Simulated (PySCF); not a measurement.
Precursor series Zr Cl-CH3. Gas-phase values, no solvent. One relaxed conformer stands for each flexible species; it need not be the lowest.

Method: PBE-D3(BJ)/def2-TZVP // BP86-D3(BJ)/def2-SVP in PySCF. 

```csv
species,coordination number,mean distance from the central atom to its bonded neighbours (Å),charge on the central atom (Mulliken) (e),HOMO (eV)
0 of 4 Cl replaced by CH3,4,2.335,1.20,-8.34
2 of 4 Cl replaced by CH3 ([Zr(Cl)2(CH3)2]),4,2.278,(withheld),-6.85
3 of 4 Cl replaced by CH3 ([Zr(Cl)(CH3)3]),(withheld),2.252,1.30,-6.48
4 of 4 Cl replaced by CH3 ([Zr(CH3)4]),(withheld),(withheld),1.40,-6.10
```

What belongs in the gaps?


- 2 of 4 Cl replaced by CH3 ([Zr(Cl)2(CH3)2]), charge on the central atom (Mulliken) (e): 1.22
- 3 of 4 Cl replaced by CH3 ([Zr(Cl)(CH3)3]), coordination number: 4
- 4 of 4 Cl replaced by CH3 ([Zr(CH3)4]), coordination number: 4
- 4 of 4 Cl replaced by CH3 ([Zr(CH3)4]), mean distance from the central atom to its bonded neighbours (Å): 2.223
